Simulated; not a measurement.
Reactions of CH₅ClOSi₂, SMILES `O=C[SiH]([SiH3])Cl`.

Isolated molecules relaxed with PBE0-D4/def2-TZVP; ΔE leaves out vibrations. CCSD(T)/CBS adds triple-zeta CCSD(T) − MP2 to the extrapolated MP2 energy (def2 sets, frozen cores). This one scheme is used for every species, atoms too. DFT in def2-TZVPP. No spin–orbit coupling; open shells (•) take unrestricted orbitals. Spin–orbit coupling would lower the free atoms: a little for C, Cl, O, Si. def2 core potentials past Kr. Bonds to Sn are less sure, by a few kJ/mol each and by 10 to 20 or more in all where they break to atoms, as the def2 sets lack core-valence functions. One conformer a species, not always the lowest.

```json
{"reaction": "`O=C[SiH]([SiH3])Cl` → C• + Cl• + 5 H• + O• + 2 Si•", "ωB97M-V (kJ/mol)": "3383", "r2SCAN-D4 (kJ/mol)": "3388", "CCSD/CBS(def2) (kJ/mol)": "3322"}
{"reaction": "`O=C[SiH]([SiH3])Cl` + H₂O → `O[SiH]([SiH3])Cl` + `C=O`", "ωB97M-V (kJ/mol)": "-113", "r2SCAN-D4 (kJ/mol)": "-109", "CCSD/CBS(def2) (kJ/mol)": "-113"}
{"reaction": "`O=C[SiH]([SiH3])Cl` + `BC` → `CB[SiH]([SiH3])Cl` + `C=O`", "ωB97M-V (kJ/mol)": "-5", "r2SCAN-D4 (kJ/mol)": "-9", "CCSD/CBS(def2) (kJ/mol)": "-8"}
{"reaction": "`O=C[SiH]([SiH3])Cl` + H₂ → `O=C[SiH2][SiH3]` + HCl", "ωB97M-V (kJ/mol)": "77", "r2SCAN-D4 (kJ/mol)": "79", "CCSD/CBS(def2) (kJ/mol)": "73"}
{"reaction": "`O=C[SiH]([SiH3])Cl` + `[F][Sn]([Cl])([Cl])[Cl]` → `O=C[SiH](F)[SiH3]` + `[Cl][Sn]([Cl])([Cl])[Cl]`", "ωB97M-V (kJ/mol)": "-63", "r2SCAN-D4 (kJ/mol)": "-59", "CCSD/CBS(def2) (kJ/mol)": "-66"}
{"reaction": "`O=C[SiH]([SiH3])Cl` → `Cl[SiH2][SiH]1CO1`", "ωB97M-V (kJ/mol)": "-22", "r2SCAN-D4 (kJ/mol)": "-27", "CCSD/CBS(def2) (kJ/mol)": "-22"}
{"reaction": "`O=C[SiH]([SiH3])Cl` + `C=CCO` → `C=CCOC=O` + `[SiH3][SiH2]Cl`", "ωB97M-V (kJ/mol)": "-64", "r2SCAN-D4 (kJ/mol)": "-71", "CCSD/CBS(def2) (kJ/mol)": "-59"}
{"reaction": "`O=C[SiH]([SiH3])Cl` + `C=NCO` → `C=NCO[SiH3]` + `O=C[SiH2]Cl`", "ωB97M-V (kJ/mol)": "-88", "r2SCAN-D4 (kJ/mol)": "-80", "CCSD/CBS(def2) (kJ/mol)": "-88"}
{"reaction": "`O=C[SiH]([SiH3])Cl` + H₂ → `O=C[SiH2]Cl` + SiH₄", "ωB97M-V (kJ/mol)": "-21", "r2SCAN-D4 (kJ/mol)": "-8", "CCSD/CBS(def2) (kJ/mol)": "-21"}
{"reaction": "`O=C[SiH]([SiH3])Cl` + SiH₄ → `O=C[SiH]([SiH3])[SiH3]` + HCl", "ωB97M-V (kJ/mol)": "91", "r2SCAN-D4 (kJ/mol)": "81", "CCSD/CBS(def2) (kJ/mol)": "88"}
```

**Question.** Give the CCSD(T)/CBS values in the same order. (An estimate is asked.)

**Answer.** The program gave: 3378, -109, -8, 77, -64, -23, -59, -85, -16, 85 kJ/mol.

Largest T1 diagnostic: 0.016, for `O=C[SiH]([SiH3])[SiH3]`.

Wall times of runs on species here (2 to 13 atoms): PBE0-D4/def2-TZVPP single point (21 runs), 0.05 to 6 s each; r2SCAN-D4/def2-TZVPP single point (21 runs), 0.2 to 8.5 s each; B97M-V/def2-TZVPP single point (15 runs), 0.15 to 18 s each; PBE0-D4/def2-TZVP relaxation (21 runs), 0.15 to 83 s each; PBE0-D4/def2-TZVP vibrational analysis (14 runs), 0.15 s to 3.2 min each; CCSD(T)/def2-TZVPP single point (21 runs), 0.1 s to 4.7 min each. They ran on 2 to 4 threads of various Arm Neoverse and Intel Xeon processors (where recorded). Some hosts were shared, and the program was a development build.
